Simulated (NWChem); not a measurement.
```
              SMILES    formula  geometry optimised at
-  -----------------  ---------  ---------------------
A  C[O][Al]([F])[SH]   CH4AlFOS          PBE0/def2-SVP
B        B1(OC=CO1)F   C2H2BFO2          PBE0/def2-SVP
C    [NH3]->[Ag][Cl]    AgNH3Cl          PBE0/def2-SVP
D    O[Si](Cl)(Cl)Br  SiHOBrCl2          PBE0/def2-SVP
```

Q: Rank by dipole moment, lowest first, as NWChem gives it at PW91/def2-SVP; def2 core potentials past Kr. Flexible species stand in one conformer each, which need not be the lowest.

A: A (0.94 D), D (1.75 D), B (2.20 D), C (8.89 D)
